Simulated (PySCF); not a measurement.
Al(H)2(OH)(MeCN) (C2H6AlNO), SMILES CC#N.[OH][AlH2] (of its parts, which are bonded in the computed structure), neutral, multiplicity 1.

Geometry optimised at PBE-D3(BJ)/def2-SVP. The structure was generated by enumeration; whether it is a known compound was not checked.

Two levels are set side by side: TDA-PBE/def2-SVPD (PySCF) and TDA-CAM-B3LYP/def2-SVPD (PySCF). Vertical, same geometry. The lowest singlet is HOMO→LUMO 99 % with PBE and HOMO→LUMO 95 % with the other functional; states are paired by order. Differences are taken from unrounded values.

```json
[
 {"quantity": "lowest singlet excitation (eV)", "TDA-CAM-B3LYP": "5.69"},
 {"quantity": "lowest triplet excitation (TDA) (eV)", "TDA-CAM-B3LYP": "5.52"},
 {"quantity": "first bright state (f over 0.05) (eV)", "TDA-CAM-B3LYP": "6.02"},
 {"quantity": "its oscillator strength", "TDA-CAM-B3LYP": "0.10"}
]
```

Problem. What does TDA-PBE give, and how far is it from TDA-CAM-B3LYP? (Estimate from the structure and the level; the computed values follow.)

Solution. 
| quantity | TDA-PBE | TDA-PBE minus TDA-CAM-B3LYP |
|---|---|---|
| lowest singlet excitation (eV) | 3.72 | -1.97 |
| lowest triplet excitation (TDA) (eV) | 3.65 | -1.88 |
| first bright state (f over 0.05) (eV) | 3.99 | -2.03 |
| its oscillator strength | 0.06 | -0.04 |

Functionals without exact exchange tend to place singlet excitations lower, as here. Differences between two approximate levels are no errors against the true value.

Rough cost on one machine, each run with all the roots and properties that it gave: TDA-CAM-B3LYP against TDA-PBE about 4 times.
